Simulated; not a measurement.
Reactions of `C#CBN=C`.

Isolated molecules relaxed with PBE0-D4/def2-TZVP; ΔE leaves out vibrations. CBS: MP2 limit from def2 TZ/QZ plus the TZ coupled-cluster correction, frozen cores. This one scheme is used for every species. Functionals use def2-TZVPP. def2 core potentials past Kr. For Ga, I, Se outer-core shells are correlated without core-valence functions, which leaves a few kJ/mol of doubt a bond. Scalar relativity is left out up to krypton. One conformer a species, not always the lowest.

```json
{"reaction": "`C#CBN=C` + H₂ → `BC#C` + `C=N`", "CCSD(T)/CBS(def2) (kJ/mol)": "87"}
{"reaction": "`C#CBN=C` + `[ZnH2]` → `C#C[BH][ZnH]` + `C=N`", "CCSD(T)/CBS(def2) (kJ/mol)": "?"}
{"reaction": "`C#CBN=C` + SiH₄ → `C=NB[SiH3]` + acetylene", "CCSD(T)/CBS(def2) (kJ/mol)": "?"}
{"reaction": "`C#CBN=C` + H–F → `C=NBF` + acetylene", "CCSD(T)/CBS(def2) (kJ/mol)": "-68"}
{"reaction": "`C#CBN=C` + H₂ → acetylene + `BN=C`", "CCSD(T)/CBS(def2) (kJ/mol)": "23"}
{"reaction": "`C#CBN=C` + H₂Se → `C=NB[SeH]` + acetylene", "CCSD(T)/CBS(def2) (kJ/mol)": "-16"}
{"reaction": "`C#CBN=C` + H₂O → `C#CBO` + `C=N`", "CCSD(T)/CBS(def2) (kJ/mol)": "-32"}
{"reaction": "`C#CBN=C` + `[GaH3]` → `C#[C][GaH2]` + `BN=C`", "CCSD(T)/CBS(def2) (kJ/mol)": "?"}
{"reaction": "`C#CBN=C` + `CCl` → `C=NBCCl` + acetylene", "CCSD(T)/CBS(def2) (kJ/mol)": "38"}
{"reaction": "`C#CBN=C` + HI → `C=NBI` + acetylene", "CCSD(T)/CBS(def2) (kJ/mol)": "-23"}
```

Question: Fill in the missing values. (An estimate is asked.)

Answer: Computed: `C#CBN=C` + `[ZnH2]` → `C#C[BH][ZnH]` + `C=N`: +117.5 kJ/mol; `C#CBN=C` + SiH₄ → `C=NB[SiH3]` + acetylene: +48.8 kJ/mol; `C#CBN=C` + `[GaH3]` → `C#[C][GaH2]` + `BN=C`: -6.4 kJ/mol.

Largest T1 diagnostic: 0.017, for `C=NB[SiH3]`.

Wall times of runs on species here (2 to 10 atoms): PBE0-D4/def2-TZVPP single point (22 runs), 0.05 to 5.5 s each; CCSD(T)/def2-TZVPP single point (20 runs), 0.1 s to 2.4 min each; PBE0-D4/def2-TZVP relaxation (22 runs), 0.15 to 80 s each; PBE0-D4/def2-TZVP vibrational analysis (20 runs), 0.15 s to 3.9 min each. They ran on 2 to 4 threads of various AMD EPYC, Arm Neoverse and Intel Xeon processors (where recorded). Some hosts were shared, so the times are rough. The program was a development build.
